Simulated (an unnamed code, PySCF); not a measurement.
This unnamed-code input computes a CCSD(T)/cc-pVDZ energy:

Unnamed-code input:
```yaml
crystal:
  periodic: [false, false, false]
  atoms:
    - {symbol: C, position_ang: [1.53788800, -0.00507245, 0.00900371]}
    - {symbol: C, position_ang: [0.06007826, 0.06220676, -0.07739376]}
    - {symbol: C, position_ang: [-0.99362372, 0.71357322, 0.32251957]}
    - {symbol: C, position_ang: [-1.10452683, -0.84476233, -0.24609088]}
    - {symbol: H, position_ang: [1.80518062, -0.92399338, 0.55106033]}
    - {symbol: H, position_ang: [2.00061200, -0.08763088, -0.98291102]}
    - {symbol: H, position_ang: [1.97797608, 0.85910783, 0.52264672]}
    - {symbol: H, position_ang: [-1.28372466, 1.35963751, 1.14481047]}
    - {symbol: H, position_ang: [-1.49893834, -0.76279241, -1.28383829]}
basis:
  gaussian:
    orbitals: cc-pVDZ
total_charge: -1
magnetization: {spin_polarized: false}
correlation: {method: ccsd_t, electrons: outside_noble_gas}
```

Task: Write the same calculation for PySCF and say what it gives.

Result: 
```python
from pyscf import gto, scf, mp, cc as ccmod

mol = gto.M(
    atom='''
    C     1.53788800   -0.00507245    0.00900371
    C     0.06007826    0.06220676   -0.07739376
    C    -0.99362372    0.71357322    0.32251957
    C    -1.10452683   -0.84476233   -0.24609088
    H     1.80518062   -0.92399338    0.55106033
    H     2.00061200   -0.08763088   -0.98291102
    H     1.97797608    0.85910783    0.52264672
    H    -1.28372466    1.35963751    1.14481047
    H    -1.49893834   -0.76279241   -1.28383829
    ''',
    basis='cc-pvdz',
    charge=-1,
    spin=0,
    verbose=4,
)

mf = scf.RHF(mol)
mf.conv_tol = 1e-10
mf.max_cycle = 100
mf.kernel()
mp2 = mp.MP2(mf, frozen=4).run()
cc = ccmod.CCSD(mf, frozen=4)
cc.max_cycle = 100
cc.kernel()
et = cc.ccsd_t()
print(f'E(CCSD(T)) = {cc.e_tot + et:.9f}')
```
It gives -154.77822 Eh, and the unnamed code -154.77821 Eh, a difference of 0.00 mEh, from the treatment of integrals.
